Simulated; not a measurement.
Results of a calculation; reference values are marked as such.
Species: the nobelium ion No2.5+. Configuration: [Xe] 4f14 5d10 5f14 6p6 6s(up 1, down 0.5) (fractional occupations, a model configuration).

Level of theory: scalar-relativistic Kohn-Sham, PBE, spin-polarised, spherical densities, point nucleus (a radial shooting solver on a logarithmic mesh with Libxc functionals).

Energy parts (eV):
part                       energy
total                  -995671.29
kinetic                1239299.44
electron-nucleus      -2582133.37
Hartree                 362717.59
exchange-correlation    -15554.95

Orbitals (lengths in bohr, moments of r in powers of bohr):
orbital  occ.  eigenvalue (eV)   <1/r>
1s up       1        -150498.4   151.4
1s down     1        -150498.4   151.4
2s up       1        -29337.67   35.68
2s down     1        -29337.64   35.68
2p up       3        -23276.03   27.63
2p down     3        -23276.01   27.63
3s up       1        -7654.427   12.96
3s down     1        -7654.400   12.96
3p up       3        -6012.866   10.75
3p down     3        -6012.839   10.75
3d up       5        -4829.377   9.832
3d down     5        -4829.350   9.832
4s up       1        -2075.689   5.674
4s down     1        -2075.648   5.674
4p up       3        -1542.979   4.814
4p down     3        -1542.933   4.814
4d up       5        -1091.878   4.337
4d down     5        -1091.826   4.337
4f up       7        -641.5522   3.996
4f down     7        -641.5025   3.996
5s up       1        -496.5277   2.636
5s down     1        -496.4521   2.635
5p up       3        -325.0759   2.216
5p down     3        -324.9924   2.217
5d up       5        -169.3141   1.863
5d down     5        -169.1723   1.864
5f up       7         -28.4474   1.296
5f down     7         -28.1847   1.297
6s up       1         -86.7888   1.112
6s down   0.5         -86.3907   1.111
6p up       3         -47.7086  0.8442
6p down     3         -47.4020  0.8420

The highest occupied level is 5f down at -28.185 eV. Spin moment in Bohr magnetons: 0.5.

Time and hardware: the calculation behind this needed 0.35 s on one thread (processor not recorded).
